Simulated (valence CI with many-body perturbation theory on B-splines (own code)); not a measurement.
E1 transitions of Rg²⁸⁺

Method: relativistic CI+MBPT: five valence electrons over a frozen Dirac-Fock core [Xe] 4f14 5d10, a basis of 7 s, 7 p, 7 d, 7 f, 4 g, 2 h functions for each j, with the one-electron correlation potential Σ1, the two-electron term Σ2, the three-electron term Σ3, Breit, model QED; selected CI, second order for the rest, scaled by the run's own slope (own B-spline code, finite nucleus).

The last digits are not significant, and no measured levels were compared; by estimate large intervals hold to a few tenths of a per cent, small ones and those within an open d or f shell to about a per cent. Among the levels kept, up to 1000 cm⁻¹ of a level comes from second order outside the variational space, and about a tenth of that is noise between levels of different J, which matters for small intervals. The start configuration was taken from a lighter ion of the sequence.

Lines 51 to 100 of 539 in falling wavelength, among levels below 198680 cm⁻¹, chosen from the strongest by gf and those to the six lowest levels. Wavelengths and rates use the calculated energies. Electric multipoles are in the length gauge, E1 and E2 with the static RPA response of the core. Weak lines are less certain than strong ones. Lines between different terms over intervals too small for the method are left out, as are lines whose strength nearly cancels. Where a level lies close to another of its J and parity, the split of strength between their lines is uncertain. The highest levels of a list are the least certain.

Levels are named by their leading jj configuration (3d3/2^4 stands for four electrons in 3d with j = 3/2), which in mixed levels can hold well under half, so a name can repeat and another be missing. Letters in brackets count levels of one name in rising energy.

| λ vac (nm) | Upper | Lower | A (s⁻¹) | S (a.u.) with core polarisation | S without |
| --- | --- | --- | --- | --- | --- |
| 388.0 | (5f5/2^4 5f7/2) J=7/2 [a] | (5f5/2^4 6s) J=5/2 | 1.13e+02 | 2.60e-05 | 3.80e-05 |
| 387.8 | (5f5/2^2 5f7/2 6s^2) J=5/2 [a] | (5f5/2^3 5f7/2 6s) J=7/2 [c] | 1.74e+03 | 3.01e-04 | 4.42e-04 |
| 384.4 | (5f5/2^2 5f7/2^2 6s) J=11/2 [g] | (5f5/2^2 5f7/2 6s^2) J=9/2 [b] | 1.24e+03 | 4.16e-04 | 6.12e-04 |
| 377.7 | (5f5/2 5f7/2^3 6s) J=13/2 | (5f5/2^3 5f7/2^2) J=13/2 [d] | 6.58e+02 | 2.45e-04 | 3.58e-04 |
| 371.0 | (5f5/2^2 5f7/2 6s^2) J=9/2 [b] | (5f5/2^3 5f7/2 6s) J=9/2 [e] | 1.90e+03 | 4.80e-04 | 7.01e-04 |
| 362.3 | (5f5/2^4 5f7/2) J=3/2 [b] | (5f5/2^3 5f7/2 6s) J=5/2 [b] | 2.47e+03 | 2.32e-04 | 3.35e-04 |
| 360.8 | (5f5/2^3 6s^2) J=3/2 | (5f5/2^4 6s) J=5/2 | 6.73e+03 | 6.24e-04 | 9.20e-04 |
| 360.0 | (5f5/2 5f7/2^2 6s^2) J=13/2 [b] | (5f5/2^2 5f7/2^2 6s) J=13/2 [f] | 1.16e+03 | 3.74e-04 | 5.40e-04 |
| 359.6 | (5f5/2^2 5f7/2^2 6s) J=19/2 [b] | (5f5/2^3 5f7/2^2) J=21/2 | 2.29e+03 | 1.05e-03 | 1.53e-03 |
| 357.7 | (5f5/2^3 5f7/2^2) J=9/2 [c] | (5f5/2^3 5f7/2 6s) J=7/2 [d] | 1.35e+03 | 3.05e-04 | 4.49e-04 |
| 352.0 | (5f5/2^2 5f7/2^2 6s) J=9/2 [h] | (5f5/2^3 5f7/2^2) J=11/2 [c] | 2.52e+03 | 5.43e-04 | 7.92e-04 |
| 350.7 | (5f5/2^2 5f7/2^2 6s) J=13/2 [h] | (5f5/2^3 5f7/2^2) J=11/2 [e] | 1.75e+03 | 5.21e-04 | 7.62e-04 |
| 345.1 | (5f5/2^2 5f7/2^2 6s) J=11/2 [g] | (5f5/2^3 5f7/2^2) J=9/2 [c] | 1.03e+03 | 2.51e-04 | 3.68e-04 |
| 343.0 | (5f5/2^2 5f7/2^2 6s) J=5/2 [i] | (5f5/2^3 5f7/2^2) J=7/2 [e] | 1.83e+03 | 2.19e-04 | 3.20e-04 |
| 337.3 | (5f5/2^2 5f7/2^2 6s) J=19/2 [b] | (5f5/2^3 5f7/2^2) J=19/2 | 1.68e+03 | 6.38e-04 | 9.29e-04 |
| 333.0 | (5f5/2 5f7/2^2 6s^2) J=11/2 [b] | (5f5/2^2 5f7/2^2 6s) J=9/2 [d] | 8.08e+02 | 1.77e-04 | 2.59e-04 |
| 331.4 | (5f5/2^3 5f7/2^2) J=11/2 [a] | (5f5/2^3 5f7/2 6s) J=11/2 [c] | 9.53e+02 | 2.05e-04 | 3.02e-04 |
| 329.4 | (5f5/2^2 5f7/2^2 6s) J=11/2 [i] | (5f5/2^3 5f7/2^2) J=13/2 [c] | 2.02e+03 | 4.27e-04 | 6.21e-04 |
| 328.5 | (5f5/2^2 5f7/2^2 6s) J=9/2 [j] | (5f5/2^3 5f7/2^2) J=7/2 [e] | 2.83e+03 | 4.95e-04 | 7.24e-04 |
| 328.2 | (5f5/2^3 5f7/2^2) J=13/2 [e] | (5f5/2^2 5f7/2^2 6s) J=15/2 [d] | 7.70e+02 | 1.88e-04 | 2.69e-04 |
| 326.8 | (5f5/2 5f7/2^2 6s^2) J=13/2 [b] | (5f5/2^2 5f7/2^2 6s) J=11/2 [f] | 1.55e+03 | 3.73e-04 | 5.50e-04 |
| 323.3 | (5f5/2^2 5f7/2 6s^2) J=9/2 [b] | (5f5/2^3 5f7/2 6s) J=7/2 [d] | 3.70e+03 | 6.18e-04 | 9.10e-04 |
| 318.8 | (5f5/2 5f7/2^2 6s^2) J=3/2 | (5f5/2^2 5f7/2^2 6s) J=3/2 [c] | 2.60e+03 | 1.66e-04 | 2.43e-04 |
| 315.8 | (5f5/2^2 5f7/2^2 6s) J=15/2 [e] | (5f5/2^3 5f7/2^2) J=13/2 [c] | 1.91e+03 | 4.76e-04 | 6.88e-04 |
| 314.7 | (5f5/2^3 5f7/2^2) J=11/2 [f] | (5f5/2^2 5f7/2^2 6s) J=13/2 [e] | 3.58e+03 | 6.61e-04 | 9.68e-04 |
| 314.5 | (5f5/2^3 5f7/2^2) J=9/2 [g] | (5f5/2^2 5f7/2^2 6s) J=7/2 [e] | 1.54e+03 | 2.37e-04 | 3.45e-04 |
| 309.6 | (5f5/2^3 5f7/2 6s) J=9/2 [e] | (5f5/2^4 5f7/2) J=7/2 [b] | 1.12e+03 | 1.64e-04 | 2.41e-04 |
| 308.7 | (5f5/2^3 6s^2) J=3/2 | (5f5/2^4 6s) J=3/2 | 5.19e+03 | 3.02e-04 | 4.46e-04 |
| 308.5 | (5f5/2^2 5f7/2^2 6s) J=9/2 [i] | (5f5/2^3 5f7/2^2) J=9/2 [d] | 1.06e+03 | 1.53e-04 | 2.24e-04 |
| 304.0 | (5f5/2^2 5f7/2^2 6s) J=11/2 [j] | (5f5/2^3 5f7/2^2) J=11/2 [d] | 5.23e+03 | 8.69e-04 | 1.28e-03 |
| 303.8 | (5f5/2^2 5f7/2^2 6s) J=9/2 [i] | (5f5/2^3 5f7/2^2) J=11/2 [c] | 1.16e+03 | 1.61e-04 | 2.38e-04 |
| 301.3 | (5f5/2 5f7/2^2 6s^2) J=13/2 [a] | (5f5/2^2 5f7/2^2 6s) J=15/2 [a] | 9.97e+02 | 1.88e-04 | 2.78e-04 |
| 300.2 | (5f5/2^2 5f7/2^3) J=9/2 | (5f5/2^2 5f7/2^2 6s) J=7/2 [d] | 1.14e+03 | 1.52e-04 | 2.21e-04 |
| 295.6 | (5f5/2^2 5f7/2^2 6s) J=9/2 [g] | (5f5/2^3 5f7/2^2) J=9/2 [c] | 2.62e+03 | 3.34e-04 | 4.90e-04 |
| 295.0 | (5f5/2^2 5f7/2^2 6s) J=15/2 [f] | (5f5/2^3 5f7/2^2) J=15/2 [c] | 3.69e+03 | 7.49e-04 | 1.10e-03 |
| 294.2 | (5f5/2^2 5f7/2^2 6s) J=9/2 [h] | (5f5/2^3 5f7/2^2) J=11/2 [b] | 1.36e+03 | 1.70e-04 | 2.45e-04 |
| 292.6 | (5f5/2^2 5f7/2^2 6s) J=9/2 [j] | (5f5/2^3 5f7/2^2) J=11/2 [d] | 1.24e+03 | 1.54e-04 | 2.21e-04 |
| 291.8 | (5f5/2^2 5f7/2^2 6s) J=5/2 [d] | (5f5/2^3 5f7/2^2) J=3/2 [a] | 2.31e+03 | 1.70e-04 | 2.46e-04 |
| 289.9 | (5f5/2^4 5f7/2) J=3/2 [a] | (5f5/2^4 6s) J=5/2 | 2.73e+02 | 1.31e-05 | 2.00e-05 |
| 289.0 | (5f5/2^3 5f7/2 6s) J=9/2 [f] | (5f5/2^4 5f7/2) J=11/2 [b] | 4.63e+03 | 5.52e-04 | 8.09e-04 |
| 288.8 | (5f5/2^2 5f7/2^2 6s) J=9/2 [c] | (5f5/2^2 5f7/2 6s^2) J=7/2 [a] | 1.25e+03 | 1.48e-04 | 2.19e-04 |
| 285.9 | (5f5/2^3 5f7/2^2) J=15/2 [a] | (5f5/2^3 5f7/2 6s) J=15/2 [b] | 1.65e+03 | 3.05e-04 | 4.45e-04 |
| 283.7 | (5f5/2^3 5f7/2 6s) J=7/2 [f] | (5f5/2^4 5f7/2) J=5/2 [b] | 4.20e+03 | 3.79e-04 | 5.52e-04 |
| 282.4 | (5f5/2^2 5f7/2^2 6s) J=5/2 [e] | (5f5/2^3 5f7/2^2) J=7/2 [a] | 5.28e+03 | 3.52e-04 | 5.14e-04 |
| 279.8 | (5f5/2^3 5f7/2^2) J=11/2 [f] | (5f5/2^2 5f7/2^2 6s) J=11/2 [e] | 1.74e+03 | 2.26e-04 | 3.27e-04 |
| 279.3 | (5f5/2^3 5f7/2 6s) J=5/2 [d] | (5f5/2^3 6s^2) J=3/2 | 2.57e+03 | 1.66e-04 | 2.41e-04 |
| 279.2 | (5f5/2^2 5f7/2 6s^2) J=11/2 [b] | (5f5/2^3 5f7/2 6s) J=9/2 [c] | 4.32e+03 | 5.57e-04 | 8.28e-04 |
| 279.0 | (5f5/2^3 5f7/2^2) J=9/2 [f] | (5f5/2^2 5f7/2^2 6s) J=9/2 [c] | 1.65e+03 | 1.77e-04 | 2.63e-04 |
| 276.9 | (5f5/2^3 5f7/2 6s) J=3/2 [e] | (5f5/2^4 5f7/2) J=3/2 [b] | 1.08e+04 | 4.54e-04 | 6.65e-04 |
| 276.5 | (5f5/2^2 5f7/2^2 6s) J=7/2 [j] | (5f5/2^3 5f7/2^2) J=5/2 [d] | 1.78e+03 | 1.48e-04 | 2.17e-04 |

Cost: the calculation behind this took 22 min of wall time on one thread of Intel Xeon at 2.3 GHz. The host was shared with other jobs, which can slow a run.
